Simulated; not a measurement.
Species: Mc107+. Configuration: [He] 2s2 2p4 (not the ground configuration). All-electron calculation, Dirac Kohn-Sham, LDA (Slater exchange, Perdew-Wang correlation), spin-unpolarised, spherical densities, finite nucleus; open shells fill j = l - 1/2 first; Fermi nuclear charge, rms radius 6.1 fm (estimated from 0.836 A^(1/3) + 0.57 fm). Program: a radial shooting solver on a logarithmic mesh with Libxc functionals.

Unscreened Slater integrals over Kohn-Sham orbitals (cm^-1). Large and small components are both included. Empty in this configuration: 3s1/2.

| integral | value |
|---|---|
| F0(2p3/2,2p3/2) | 4754500 |
| F2(2p3/2,2p3/2) | 2247800 |
| F0(2p3/2,2p1/2) | 5540300 |
| G2(2p3/2,2p1/2) | 1944600 |
| F0(2p3/2,2s1/2) | 4977700 |
| G1(2p3/2,2s1/2) | 2806100 |
| F0(2p3/2,1s1/2) | 6541200 |
| G1(2p3/2,1s1/2) | 868880 |
| F0(2p3/2,3s1/2) | 2689500 |
| G1(2p3/2,3s1/2) | 307240 |
| F0(2p1/2,2p1/2) | 7154700 |
| F0(2p1/2,2s1/2) | 6029600 |
| G1(2p1/2,2s1/2) | 2609200 |
| F0(2p1/2,1s1/2) | 1.0386e+07 |
| G1(2p1/2,1s1/2) | 1307500 |
| F0(2p1/2,3s1/2) | 2933200 |
| G1(2p1/2,3s1/2) | 297660 |
| F0(2s1/2,2s1/2) | 5397400 |
| F0(2s1/2,1s1/2) | 8289100 |
| G0(2s1/2,1s1/2) | 1382600 |
| F0(2s1/2,3s1/2) | 2788700 |
| G0(2s1/2,3s1/2) | 333100 |
| F0(1s1/2,1s1/2) | 2.3276e+07 |
| F0(1s1/2,3s1/2) | 3517000 |
| G0(1s1/2,3s1/2) | 333070 |
| F0(3s1/2,3s1/2) | 2103400 |

Timing: the calculation behind this needed 0.04 s of wall time on one thread (processor not recorded).
